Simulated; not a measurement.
Reaction (cleavage of the Si–Si bond): `C=N[SiH](O)[SiH3]` + NH₃ → `C=N[SiH](N)O` + SiH₄

Program: an electronic-structure code. Geometries: PBE0-D4/def2-TZVP. ΔE: electronic, gas phase. CBS: MP2 limit from def2 TZ/QZ plus the TZ coupled-cluster correction, frozen cores. This one scheme is used for every species. DFT in def2-TZVPP. Each species was taken in one conformer, which may not be the lowest.

CCSD(T)/CBS gives -75.9 kJ/mol.

Question: Another level gave -71.5 kJ/mol. Which?
A. r2SCAN-D4/def2-TZVPP
B. PBE0-D4/def2-TZVPP
C. ωB97M-V/def2-TZVPP
D. PBE-D4/def2-TZVPP

Answer: A. r2SCAN-D4 -71.5, PBE0-D4 -62.7, ωB97M-V -81.5, PBE-D4 -54.6 kJ/mol.

Largest T1 diagnostic among the species: 0.013.

In def2-TZVPP, CCSD(T) changes the Hartree–Fock value by +18.6 kJ/mol (the triples alone add +2.7 kJ/mol) and MP2 changes it by +12.8 kJ/mol. From PBE to PBE0 (25 % exact exchange), in def2-TZVPP and without D4, ΔE moves by −8.2 kJ/mol.

CCSD(T)/CBS has its own doubt, a few kJ/mol and more with outer-core shells, so smaller differences from it don't rank the levels.

Wall times of runs on species here (4 to 12 atoms): PBE0-D4/def2-TZVPP single point (4 runs), 0.45 to 2.9 s each; CCSD(T)/def2-TZVPP single point (4 runs), 1 s to 1.7 min each. They ran on 2 to 4 threads of various AMD EPYC and Intel Xeon processors (where recorded). Some hosts were shared, and the program was a development build.
